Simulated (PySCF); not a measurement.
Molecule: `C1[C@]2(C=O)CCC[C@@H]21`, C7H10O.

Bonds (- single, = double, # triple, : aromatic): O1=C2, C2-C3, C3-C4, C4-C5, C5-C6, C6-C7, C7-C8, C7-C3, C8-C3. C2 carries H9; C4 carries H10, H11; C5 carries H12, H13; C6 carries H14, H15; C7 carries H16; C8 carries H17, H18. Stereochemistry as in O=C[C@@]12CCC[C@@H]1C2. H18 is cis to C6 on the ring; H10, H12, H15 are cis to C8 on the ring; H17 is trans to C6 on the ring; H11, H13, H14 are trans to C8 on the ring.

Frames of a GFN2-xTB Langevin trajectory at 200 K; GIAO PBE0/pcSseg-1 shieldings in PySCF, gas phase, non-relativistic; equivalent atoms averaged within each frame.

δ = σ(ref) − σ, references computed at the same level: ¹⁷O (σref 336.08) against H2O; ¹³C (σref 186.93), ¹H (σref 31.72) vs TMS. The references are static minima.

How do the shifts (ppm) fluctuate along the trajectory?

Results:


```csv
time (fs),O1,C2,C3,C6,C7,C4,C5,C8,H9,H16
250,684.6,209.9,47.0,31.8,28.2,27.8,23.5,11.6,9.39,2.40
425,636.6,200.4,52.9,32.3,38.2,23.8,28.9,25.2,8.70,2.85
625,677.5,207.1,44.8,30.0,30.5,35.1,25.5,24.4,9.48,1.52
800,644.3,201.6,53.8,29.8,34.2,32.7,28.1,22.6,9.31,1.74
1000,679.4,198.2,52.6,29.6,32.7,40.7,25.0,25.0,9.49,2.45
mean of frames,664.5,203.4,50.2,30.7,32.8,32.0,26.2,21.7,9.27,2.19
standard deviation,22.2,4.9,4.0,1.3,3.8,6.5,2.2,5.8,0.33,0.55
```

5 frames give an uncertainty of the mean of about the standard deviation over 2.2 at best, since frames this close in time may not be independent; classical motion lacks zero-point vibration, and the reference would need the same averaging.

Run times: 5 timed runs behind this (PBE0/pcSseg-1 NMR shielding; inputs of 18 atoms) took 24 to 37 s of wall time each (median 25 s), on one thread of Arm Neoverse V1. The hosts were shared with other jobs.
